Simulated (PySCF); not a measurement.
Input for PySCF:
```python
from pyscf import gto, scf, dft, solvent

mol = gto.Mole()
mol.atom = '''
    C    -0.34914309    1.85682003   -0.18788475
    Ge   -0.05976746   -0.06570975    0.40059266
    C     1.81237203   -0.50623814   -0.25300748
    C    -1.27535930   -1.14403360   -0.81830800
    H    -0.16330382    1.90530027   -1.25765592
    H     0.33328214    2.53249270    0.31761602
    H    -1.36631083    2.18142825    0.00645527
    H     1.84788102   -0.29341060   -1.31824945
    H     2.05007208   -1.55350356   -0.09647446
    H     2.55989318    0.09826896    0.25053207
    H    -1.02510302   -0.88684830   -1.84423414
    H    -1.13064898   -2.21050680   -0.67879950
    H    -2.32042086   -0.90979872   -0.64295373
'''
mol.basis = '6-31g'
mol.spin = 1
mol.verbose = 3
mol.build()

mf = dft.UKS(mol)
mf.xc = 'pbe0'
mf = mf.PCM()
mf.with_solvent.method = 'IEF-PCM'
mf.with_solvent.eps = 19.264
mf.kernel()
```

Question: Estimate the <S^2> that PBE0/6-31G, IEF-PCM(2-propanol) (PySCF) returns for this input.

Answer: 0.751

Question: What is the computed total energy (PBE0/6-31G, IEF-PCM(2-propanol))?

Answer: -2195.9258 Eh

Question: What is the computed HOMO energy (PBE0/6-31G, IEF-PCM(2-propanol))?

Answer: -5.55 eV

Question: What Mulliken (on the basis functions themselves) charges in atom order does PBE0/6-31G, IEF-PCM(2-propanol) give?

Answer: C1 -0.78, Ge2 0.62, C3 -0.78, C4 -0.78, H5 0.19, H6 0.19, H7 0.19, H8 0.19, H9 0.19, H10 0.19, H11 0.19, H12 0.19, H13 0.19

These values belong to the state on which the SCF converged, which isn't shown to be the lowest.

Question: Roughly what does it cost on one core?

Answer: very roughly 50 core-seconds.
